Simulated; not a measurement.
The gradient vanishes at this geometry of C2H6N (charge +1).

```xyz
9

C      0.3162     0.1623     0.4666
C      1.3051    -0.0675    -0.3811
N     -1.1106    -0.0315     0.0460
H      0.4128     0.4960     1.4976
H      2.3327     0.0813    -0.0495
H      1.1556    -0.4028    -1.4099
H     -1.2936    -1.0070    -0.2396
H     -1.3597     0.5810    -0.7473
H     -1.7583     0.1881     0.8173
```
Charge +1, spin multiplicity 1.

Question: Is this stationary point a minimum or a saddle point for PBE-D3(BJ)/def2-TZVP, restricted? Give the evidence from the Hessian.

Answer: First-order saddle, 186i cm⁻¹. Vibrational wavenumbers (cm⁻¹): 186i, 427, 601, 841, 924, 936, 965, 1036, 1131, 1302, 1388, 1460 (the lowest ones). The lowest imaginary mode moves mainly H9, H7, H8, H4. Stepping along it and relaxing lowers the energy by 0.062 eV: the bonds are kept (that point against this one: another conformation, C–C–N–H torsions 0/120° against 60/180°), and the point group is then Cs (minimum). The finite-difference Hessian keeps the D3 coordination weights fixed. Another start of this set ends 0.69 eV lower than the final point (CC=[NH2+]; Cs).
